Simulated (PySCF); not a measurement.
Field gradients from PBE0/pcSseg-1 densities (PySCF, non-relativistic) at GFN2-xTB geometries, isolated species, one conformer each; χzz is the principal value of largest magnitude, with Q(14N) = 0.02044 b, Q(17O) = −0.0256 b, Q(35Cl) = −0.0817 b. Where η is near 1, a small change in the tensor can flip the sign of χzz. GFN2-xTB bond lengths can be off by several hundredths of an ångström, more for odd bonds, and the gradients follow them. With a basis this small, the couplings can be 20 % off.

**Question.** Rank these 14N sites by the size of the quadrupole coupling, smallest first.
A. N5 (pyrrole-type nitrogen) in `[CH3:1][c:2]1[cH:3][n:4][n:5]([SiH3:6])[c:7]1[CH3:8]`
B. The C=N nitrogen of `[H]/N=C(\C=C)OC(F)F`
C. N7 (cyano nitrogen) in `[CH3:1][C@@H:2]1[CH2:3][NH:4][Si@@H:5]([C:6]#[N:7])[CH2:8]1`
D. The silicon-bound nitrogen of `CN[SiH]1OCCO1`
E. N5 (silicon-bound nitrogen) in `[CH2:1]=[CH:2][C:3]1=[N:4][N:5]([SiH3:6])[CH2:7][CH2:8]1`
F. The nitrogen bound to a thiocarbonyl carbon of `C=C(C=O)CC#CC(N)=S`

**Answer.** A (2.722 MHz), B (3.853 MHz), F (4.265 MHz), D (4.769 MHz), E (5.235 MHz), C (5.550 MHz).

**Question.** Rank these 17O sites by the size of the quadrupole coupling, smallest first.
A. O5 (siloxane oxygen) in `[CH3:1][C@@H:2]1[CH2:3][Si@@:4]([O:5][SiH3:6])([SiH2:7][Cl:8])[O:9]1`
B. O3 (silanol oxygen) in `[OH:1][SiH:2]([OH:3])[C@H:4]1[CH2:5][CH2:6][NH:7]1`
C. The aldehyde oxygen of `C=C(C=O)CC#CC(N)=S`
D. The oxygen bonded to 2 C of `[H]/N=C(\C=C)OC(F)F`
E. The silyl ether oxygen of `C=CO[Si@](Cl)(C[SiH3])CCl`
F. The silyl ether oxygen of `C=N[SiH](OC)OC`

**Answer.** A (6.399 MHz), B (8.588 MHz), E (9.343 MHz), F (10.11 MHz), D (10.68 MHz), C (12.20 MHz).

**Question.** These 35Cl couplings (χzz in MHz, η) are listed in rising order: (-78.10, 0.03); (-41.18, 0.00); (-37.99, 0.11). Assign them to: Cl5 (silicon-bound chlorine) in `[CH2:1]=[CH:2][O:3][Si@:4]([Cl:5])([CH2:6][SiH3:7])[CH2:8][Cl:9]`; Cl1 (alkyl chlorine) in `[Cl:1][CH2:2][C:3]1=[CH:4][C@@H:5]([Cl:6])[C:7]([Cl:8])=[CH:9]1`; the silicon-bound chlorine of `C[C@@H]1C[Si@@](O[SiH3])([SiH2]Cl)O1`.

**Answer.** -78.10 MHz, η 0.03: Cl1 (alkyl chlorine) in `[Cl:1][CH2:2][C:3]1=[CH:4][C@@H:5]([Cl:6])[C:7]([Cl:8])=[CH:9]1`; -41.18 MHz, η 0.00: the silicon-bound chlorine of `C[C@@H]1C[Si@@](O[SiH3])([SiH2]Cl)O1`; -37.99 MHz, η 0.11: Cl5 (silicon-bound chlorine) in `[CH2:1]=[CH:2][O:3][Si@:4]([Cl:5])([CH2:6][SiH3:7])[CH2:8][Cl:9]`.

All sites together:

```
nucleus                                                                                              site  Vzz (au)     η  χzz (MHz)
    14N                                                       the silicon-bound nitrogen of CN[SiH]1OCCO1    -0.993  0.41     -4.769
    14N           N5 (silicon-bound nitrogen) in [CH2:1]=[CH:2][C:3]1=[N:4][N:5]([SiH3:6])[CH2:7][CH2:8]1    -1.090  0.64     -5.235
    14N                                                           the C=N nitrogen of [H]/N=C(\C=C)OC(F)F    -0.802  0.09     -3.853
    14N                N7 (cyano nitrogen) in [CH3:1][C@@H:2]1[CH2:3][NH:4][Si@@H:5]([C:6]#[N:7])[CH2:8]1    -1.156  0.04     -5.550
    14N                N5 (pyrrole-type nitrogen) in [CH3:1][c:2]1[cH:3][n:4][n:5]([SiH3:6])[c:7]1[CH3:8]     0.567  0.96      2.722
    14N                                 the nitrogen bound to a thiocarbonyl carbon of C=C(C=O)CC#CC(N)=S    -0.888  0.14     -4.265
    17O                                               the silyl ether oxygen of C=CO[Si@](Cl)(C[SiH3])CCl     1.553  0.19     -9.343
    17O      O5 (siloxane oxygen) in [CH3:1][C@@H:2]1[CH2:3][Si@@:4]([O:5][SiH3:6])([SiH2:7][Cl:8])[O:9]1     1.064  0.15     -6.399
    17O                                                   the oxygen bonded to 2 C of [H]/N=C(\C=C)OC(F)F     1.776  0.52     -10.68
    17O                         O3 (silanol oxygen) in [OH:1][SiH:2]([OH:3])[C@H:4]1[CH2:5][CH2:6][NH:7]1     1.428  0.52     -8.588
    17O                                                          the silyl ether oxygen of C=N[SiH](OC)OC     1.680  0.43     -10.11
    17O                                                         the aldehyde oxygen of C=C(C=O)CC#CC(N)=S    -2.029  0.54      12.20
   35Cl  Cl5 (silicon-bound chlorine) in [CH2:1]=[CH:2][O:3][Si@:4]([Cl:5])([CH2:6][SiH3:7])[CH2:8][Cl:9]     1.979  0.11     -37.99
   35Cl           Cl1 (alkyl chlorine) in [Cl:1][CH2:2][C:3]1=[CH:4][C@@H:5]([Cl:6])[C:7]([Cl:8])=[CH:9]1     4.069  0.03     -78.10
   35Cl                                the silicon-bound chlorine of C[C@@H]1C[Si@@](O[SiH3])([SiH2]Cl)O1     2.145  0.00     -41.18
```

Run times: 11 timed runs behind this (PBE0/pcSseg-1 NMR shielding; inputs of 13 to 20 atoms) took 18 s to 4.3 min of wall time each (median 38 s), on one thread of various AMD EPYC, Arm Neoverse and Intel Xeon processors (where recorded). Some hosts were shared with other jobs.
